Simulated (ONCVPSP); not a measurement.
**Building the ONCV potential for ruthenium (Ru) (LDA (Perdew-Zunger), fully relativistic).**

ONCVPSP 4.0.1 was run on this input:

```
# ATOM AND REFERENCE CONFIGURATION
# atsym  z   nc   nv     iexc    psfile
  Ru 44.00    8    2        3      upf
#
#   n    l    f
    1    0    2.00
    2    0    2.00
    2    1    6.00
    3    0    2.00
    3    1    6.00
    3    2   10.00
    4    0    2.00
    4    1    6.00
    4    2    7.00
    5    1    1.00
#
# PSEUDOPOTENTIAL AND OPTIMIZATION
# lmax
    2
#
#   l,   rc,      ep,       ncon, nbas, qcut
    0    2.45    0.02    4    9    2.20
    1    2.65    0.00    5    9    3.00
    2    1.45    0.00    4    7    5.90
#
# LOCAL POTENTIAL
# lloc, lpopt,  rc(5),   dvloc0
    4    5    1.40    0.00
#
# VANDERBILT-KLEINMAN-BYLANDER PROJECTORs
# l, nproj, debl
    0    2    3.70
    1    2    2.20
    2    2    1.40
#
# MODEL CORE CHARGE
# icmod, fcfact, rcfact
    3    4.75    1.15
#
# LOG DERIVATIVE ANALYSIS
# epsh1, epsh2, depsh
   -2.00    5.00    0.02
#
# OUTPUT GRID
# rlmax, drl
    6.00    0.01
#
# TEST CONFIGURATIONS
# ncnf
    4
# nvcnf
#   n    l    f
    3
    4    2    7.00
    5    1    0.00
    5    0    1.00
#
    2
    4    2    7.00
    5    1    0.00
#
    2
    4    2    6.00
    5    1    0.00
#
    2
    4    2    5.00
    5    1    0.00
#
```

Command:

```bash
oncvpspr.x < Ru.dat > Ru.out
```

Resulting log (shortened: citation, most of the input echo, consistency checks and plot data are left out):

```
ONCVPSP  (Optimized Norm-Conservinng Vanderbilt PSeudopotential)
relativistic version 4.0.1

#   n    l    f        energy (Ha)
    1    0    2.00    -8.0476244D+02
    2    0    2.00    -1.1576051D+02
    2    1    6.00    -1.0223571D+02    -1.0703935D+02
    3    0    2.00    -2.0414069D+01
    3    1    6.00    -1.6212249D+01    -1.7027764D+01
    3    2   10.00    -1.0035351D+01    -1.0194403D+01
    4    0    2.00    -2.8658392D+00
    4    1    6.00    -1.7281221D+00    -1.8542989D+00
    4    2    7.00    -2.4979907D-01    -2.6192095D-01
    5    1    1.00    -6.7732943D-02    -7.2818354D-02

Reference configufation results
  iterations    30
  all-electron total energy (Ha)   -4.52693132D+03

Begin loop to  construct optimized pseudo wave functions
and semi-local pseudopoentials for all angular momenta

WARNING wellstate: moderately localized bound state found for n= 5 l=  0
WARNING scattering state with energy  0.05000000
WARNING will be used for the first projector

   Wellstate for l =  0  n =  6 kap= -1
     eigenvalue =   0.0500
     asymptotic potential =   0.5500
     half-point radius = 13.5459

   Wellstate for l =  0  n =  8 kap= -1
     eigenvalue =   3.7500
     asymptotic potential =   4.2500
     half-point radius =  4.3153

Calculating optimized projector #   1

 for l=   0

    Fraction of norm inside rc  0.078110
    Optimizing pswf for qcut=   2.21 a_B^-1,  ecut=   2.43 Ha
    Residual kinetic energy error=  2.09D-03 Ha

    Energy error per electron        Cutoff
         Ha          eV             Ha
         0.01000     0.27211        1.34
         0.00100     0.02721        3.05
         0.00010     0.00272       23.64
         0.00001     0.00027       38.69

Calculating optimized projector #   2

 for l=   0

    Fraction of norm inside rc  0.130625
    Optimizing pswf for qcut=   2.21 a_B^-1,  ecut=   2.43 Ha
    Residual kinetic energy error=  4.78D-01 Ha

    Energy error per electron        Cutoff
         Ha          eV             Ha
         0.01000     0.27211       16.53
         0.00100     0.02721       46.33
         0.00010     0.00272       52.89
         0.00001     0.00027       65.34

   Wellstate for l =  1  n =  7 kap= -2
     eigenvalue =   2.1323
     asymptotic potential =   2.6323
     half-point radius =  4.5961

Calculating optimized projector #   1

 for l=   1

    Fraction of norm inside rc  0.107928
    Optimizing pswf for qcut=   3.00 a_B^-1,  ecut=   4.51 Ha
    Residual kinetic energy error=  4.43D-04 Ha

    Energy error per electron        Cutoff
         Ha          eV             Ha
         0.01000     0.27211        0.49
         0.00100     0.02721        2.10
         0.00010     0.00272       28.83
         0.00001     0.00027       36.41

Calculating optimized projector #   2

 for l=   1

    Fraction of norm inside rc  0.167156
    Optimizing pswf for qcut=   3.00 a_B^-1,  ecut=   4.51 Ha
    Residual kinetic energy error=  6.64D-02 Ha

    Energy error per electron        Cutoff
         Ha          eV             Ha
         0.01000     0.27211       30.56
         0.00100     0.02721       45.83
         0.00010     0.00272       50.92
         0.00001     0.00027       60.59

   Wellstate for l =  1  n =  7 kap=  1
     eigenvalue =   2.1272

Calculating optimized projector #   1

 for l=   1

    Fraction of norm inside rc  0.125335
    Optimizing pswf for qcut=   3.00 a_B^-1,  ecut=   4.51 Ha
    Residual kinetic energy error=  2.05D-04 Ha

    Energy error per electron        Cutoff
         Ha          eV             Ha
         0.01000     0.27211        0.55
         0.00100     0.02721        2.20
         0.00010     0.00272       18.05
         0.00001     0.00027       35.10

Calculating optimized projector #   2

 for l=   1

    Fraction of norm inside rc  0.169202
    Optimizing pswf for qcut=   3.00 a_B^-1,  ecut=   4.51 Ha
    Residual kinetic energy error=  4.36D-02 Ha

    Energy error per electron        Cutoff
         Ha          eV             Ha
         0.01000     0.27211       18.80
         0.00100     0.02721       44.35
         0.00010     0.00272       49.71
         0.00001     0.00027       55.12

   Wellstate for l =  2  n =  5 kap= -3
     eigenvalue =   1.1502
     asymptotic potential =   1.6502
     half-point radius =  3.0377

Calculating optimized projector #   1

 for l=   2

    Fraction of norm inside rc  0.461043
    Optimizing pswf for qcut=   5.90 a_B^-1,  ecut=  17.39 Ha
    Residual kinetic energy error=  1.04D-02 Ha

    Energy error per electron        Cutoff
         Ha          eV             Ha
         0.01000     0.27211       17.53
         0.00100     0.02721       57.35
         0.00010     0.00272       78.91
         0.00001     0.00027       90.40

Calculating optimized projector #   2

 for l=   2

    Fraction of norm inside rc  0.166456
    Optimizing pswf for qcut=   5.90 a_B^-1,  ecut=  17.39 Ha
    Residual kinetic energy error=  1.12D-02 Ha

    Energy error per electron        Cutoff
         Ha          eV             Ha
         0.01000     0.27211       17.63
         0.00100     0.02721       23.80
         0.00010     0.00272       63.95
         0.00001     0.00027      109.19

   Wellstate for l =  2  n =  5 kap=  2
     eigenvalue =   1.1381

Calculating optimized projector #   1

 for l=   2

    Fraction of norm inside rc  0.473106
    Optimizing pswf for qcut=   5.90 a_B^-1,  ecut=  17.39 Ha
    Residual kinetic energy error=  1.15D-02 Ha

    Energy error per electron        Cutoff
         Ha          eV             Ha
         0.01000     0.27211       17.79
         0.00100     0.02721       60.22
         0.00010     0.00272       79.45
         0.00001     0.00027       91.32

Calculating optimized projector #   2

 for l=   2

    Fraction of norm inside rc  0.165569
    Optimizing pswf for qcut=   5.90 a_B^-1,  ecut=  17.39 Ha
    Residual kinetic energy error=  1.20D-02 Ha

    Energy error per electron        Cutoff
         Ha          eV             Ha
         0.01000     0.27211       17.82
         0.00100     0.02721       24.09
         0.00010     0.00272       65.66
         0.00001     0.00027      110.01

Construct Vanderbilt / Kleinmman-Bylander projectors

B matrix Hermiticity error, ll=  0  kap= -1
   1   2   -7.7653D-05

  Orthonormal projector coefficients  9.8200E+00  1.7863E+00

B matrix Hermiticity error, ll=  1  kap= -2
   1   2   -6.1680D-05

  Orthonormal projector coefficients  7.4919E+00  1.3339E+00

B matrix Hermiticity error, ll=  1  kap=  1
   1   2   -6.4533D-05

  Orthonormal projector coefficients  6.1855E+00  1.0755E+00

B matrix Hermiticity error, ll=  2  kap= -3
   1   2    1.6569D-04

  Orthonormal projector coefficients -2.5902E+01 -2.8702E+00

B matrix Hermiticity error, ll=  2  kap=  2
   1   2    1.6883D-04

  Orthonormal projector coefficients -2.1543E+01 -2.3207E+00

 Orthonormal scalar projector coefficients, l =  1
  7.0315E+00  1.2598E+00  1.1130E-02  1.7877E-03

 Orthonormal spin-orbit projector coefficients, l =  1
  1.1723E+00 -2.0801E-01  1.0619E-01 -2.7227E-02

 Orthonormal scalar projector coefficients, l =  2
 -2.4157E+01 -2.6459E+00 -4.6836E-03 -6.7018E-04

 Orthonormal spin-orbit projector coefficients, l =  2
 -1.7520E+00 -2.5068E-01  3.3382E-02  6.0817E-03

Model core correction analysis
  based on d2Exc/dn_idn_j

d2excae - all-electron derivatives

   -1.474147D-02   -3.543904D-03
   -3.543236D-03   -1.969062D-02

d2excps - pseudofunction derivatives with no core correction

   -3.130181D-02   -5.414964D-03
   -5.412454D-03   -2.817551D-02

rms 2nd derivative error    9.397247E-03

rmatch, rhocmatch    1.4386    2.1113

Teter function model core charge with specified parameters

d2excps - pseudofunction derivatives with core correction

   -2.454617D-02   -5.268233D-03
   -5.266354D-03   -2.816351D-02

rms 2nd derivative error    6.592883E-03

Pseudoatom total energy  -16.344924

Diagnostic tests using Vanderbilt-Kleinman-Bylander pseudopotentials
  relativistic with J = L +/- 1/2 projectors

   l  kap   rcore       rmatch      e in        delta e    norm test   slope test

run_diag_r: lschvkbbe ERROR   1   0  -1  60  4.99999905E-02 -5.00000856E-03
   0  -1   2.4500319   2.5244202   0.0500000  -0.0550000   0.0136824   0.0194833
run_diag_r: lschvkbbe ERROR   2   0  -1  60  3.75000000E+00  3.32500000E+00
   0  -1   2.4500319   2.5244202   3.7500000  -0.4250000   0.2878803   0.4233382

   1  -2   2.6640568   2.7449433  -0.0677329   0.0000001   1.0000051   1.0000021
   1   1   2.6640568   2.7449433  -0.0728184   0.0000010   1.0000102   1.0000091
   1  -2   2.6640568   2.7449433   2.1322671   0.0000078   1.0000908   1.0000908
   1   1   2.6640568   2.7449433   2.1141743   0.0000099   1.0000781   1.0000781

   2  -3   1.4559532   1.5001591  -0.2497991  -0.0000212   1.0000595   1.0000364
   2   2   1.4559532   1.5001591  -0.2619209   0.0000088   1.0000785   0.9999888
   2  -3   1.4559532   1.5001591   1.1502009  -0.0000522   1.0003537   1.0003537
   2   2   1.4559532   1.5001591   1.1431801  -0.0000341   1.0003246   1.0003246

Diagnostic tests using Vanderbilt-Kleinman-Bylander pseudopotentials
  relativistic with scalar and spin-orbit non-local projectors

   l  kap   rcore       rmatch      e in        delta e    norm test   slope test

run_diag_r: lschvkbbe ERROR   1   0  -1  60  4.99999905E-02 -5.00000856E-03
   0  -1   2.4500319   2.5244202   0.0500000  -0.0550000   0.0136824   0.0194833
run_diag_r: lschvkbbe ERROR   2   0  -1  60  3.75000000E+00  3.32500000E+00
   0  -1   2.4500319   2.5244202   3.7500000  -0.4250000   0.2878803   0.4233382

   1  -2   2.6640568   2.7449433  -0.0677329  -0.0000022   0.9999818   1.0000461
   1   1   2.6640568   2.7449433  -0.0728184  -0.0000016   0.9999882   1.0000646
   1  -2   2.6640568   2.7449433   2.1322671  -0.0000840   1.0001849   1.0001849
   1   1   2.6640568   2.7449433   2.1141743  -0.0001022   1.0001783   1.0001783

   2  -3   1.4559532   1.5001591  -0.2497991   0.0005818   1.0001891   1.0031489
   2   2   1.4559532   1.5001591  -0.2619209   0.0006361   1.0001842   1.0029420
   2  -3   1.4559532   1.5001591   1.1502009   0.0020822   0.9999710   0.9999710
   2   2   1.4559532   1.5001591   1.1431801   0.0021394   0.9999378   0.9999378

Ghost test for J = L + 1/2

 Testing for bound ghosts
   n   l    E NL Schr. Eq   E Basis Diag.   E Cutoff

       0                       -0.255540     57.95  WARNING - GHOST(-)
       0                       -0.194045     57.95  WARNING - GHOST(-)

   2   1       -0.067733       -0.049671     55.29

   3   2       -0.249820       -0.238161    121.46

 Testing for highly-localized positive-energy ghosts
       l    <radius>/rc     E Basis Diag.   E Cutoff

       1        0.484120        1.223014     55.29  WARNING - GHOST(+)

       2        0.989665       36.596197    121.46  WARNING - GHOST(+)

Ghost test for J = L - 1/2

 Testing for bound ghosts
   n   l    E NL Schr. Eq   E Basis Diag.   E Cutoff

       0                       -0.255540     57.95  WARNING - GHOST(-)
       0                       -0.194045     57.95  WARNING - GHOST(-)

   2   1       -0.072817       -0.056893     55.29

   3   2       -0.261912       -0.251151    121.46

 Testing for highly-localized positive-energy ghosts
       l    <radius>/rc     E Basis Diag.   E Cutoff

       1        0.481032        1.270032     55.29  WARNING - GHOST(+)

       2        0.899633       38.381660    121.46  WARNING - GHOST(+)

Test configuration 0

   n   l kap    f        eae           eps        diff
   1   0  -1  2.0000 -804.76244016
   2   0  -1  2.0000 -115.76051014
   2   1  -2  4.0000 -102.23570745
   2   1   1  2.0000 -107.03935340
   3   0  -1  2.0000  -20.41406887
   3   1  -2  4.0000  -16.21224907
   3   1   1  2.0000  -17.02776425
   3   2  -3  6.0000  -10.03535139
   3   2   2  4.0000  -10.19440275
   4   0  -1  2.0000   -2.86583917
   4   1  -2  4.0000   -1.72812207
   4   1   1  2.0000   -1.85429885
   4   2  -3  4.2000   -0.24979907   -0.24982027   -2.12E-05
   4   2   2  2.8000   -0.26192095   -0.26191211    8.83E-06
   5   1  -2  0.6667   -0.06773294   -0.06773289    5.75E-08
   5   1   1  0.3333   -0.07281835   -0.07281738    9.74E-07

    Total energies and differences
      AE_ref= -4.52693132E+03  AE_tst= -4.52693132E+03  dif=  0.00E+00
      PS_ref= -1.63449244E+01  PS_tst= -1.63449244E+01  dif=  0.00E+00
      PSP excitation error=  0.00E+00

Test configuration 1

psatom_r: WARNING lschvkbb convergence error n,l,kap,iter=   1   0  -1

ea(ii),et,emin,emax -3.979428E-01 -4.377371E-01 -4.377371E-01 -4.377371E-01
run_config_r: WARNING for fully non-local PS atom,
 WARNING no output for configuration 2

Test configuration 2

   n   l kap    f        eae           eps        diff
   1   0  -1  2.0000 -804.97883882
   2   0  -1  2.0000 -115.97466902
   2   1  -2  4.0000 -102.45006100
   2   1   1  2.0000 -107.25376469
   3   0  -1  2.0000  -20.62865926
   3   1  -2  4.0000  -16.42684891
   3   1   1  2.0000  -17.24235230
   3   2  -3  6.0000  -10.24977590
   3   2   2  4.0000  -10.40882093
   4   0  -1  2.0000   -3.08202761
   4   1  -2  4.0000   -1.94506122
   4   1   1  2.0000   -2.07104901
   4   2  -3  4.2000   -0.46561049   -0.46463484    9.76E-04
   4   2   2  2.8000   -0.47791716   -0.47687597    1.04E-03
   5   1  -2  0.0000   -0.22783790   -0.22783790    0.00E+00
   5   1   1  0.0000   -0.23644685   -0.23644685    0.00E+00

    Total energies and differences
      AE_ref= -4.52693132E+03  AE_tst= -4.52678311E+03  dif=  1.48E-01
      PS_ref= -1.63449244E+01  PS_tst= -1.61966279E+01  dif=  1.48E-01
      PSP excitation error= -8.26E-05

Test configuration 3

   n   l kap    f        eae           eps        diff
   1   0  -1  2.0000 -805.45498499
   2   0  -1  2.0000 -116.45511938
   2   1  -2  4.0000 -102.93018718
   2   1   1  2.0000 -107.73379104
   3   0  -1  2.0000  -21.10673188
   3   1  -2  4.0000  -16.90488412
   3   1   1  2.0000  -17.72047359
   3   2  -3  6.0000  -10.72831077
   3   2   2  4.0000  -10.88738971
   4   0  -1  2.0000   -3.54841492
   4   1  -2  4.0000   -2.40480372
   4   1   1  2.0000   -2.53253540
   4   2  -3  3.6000   -0.89018534   -0.89180925   -1.62E-03
   4   2   2  2.4000   -0.90400673   -0.90567659   -1.67E-03
   5   1  -2  0.0000   -0.49558582   -0.49558582    0.00E+00
   5   1   1  0.0000   -0.50950266   -0.50950266    0.00E+00

    Total energies and differences
      AE_ref= -4.52693132E+03  AE_tst= -4.52610556E+03  dif=  8.26E-01
      PS_ref= -1.63449244E+01  PS_tst= -1.55191409E+01  dif=  8.26E-01
      PSP excitation error= -2.01E-05

Test configuration 4

psatom_r: WARNING lschvkbb convergence error n,l,kap,iter=   2   1  -2

ea(ii),et,emin,emax -7.420517E-02 -8.162569E-02 -8.162569E-02 -8.162569E-02
run_config_r: WARNING for fully non-local PS atom,
 WARNING no output for configuration 5
```

Note: ghosts flagged at negative energy: s at -7.0 eV (a further GHOST(-) flag falls on a real empty level of the atom); GHOST(+) flagged for p3/2 at 33.3 eV, p1/2 at 34.6 eV. A true bound ghost makes a file unfit for plane-wave use.

The run took about 4.9 s on one core of a shared server CPU.
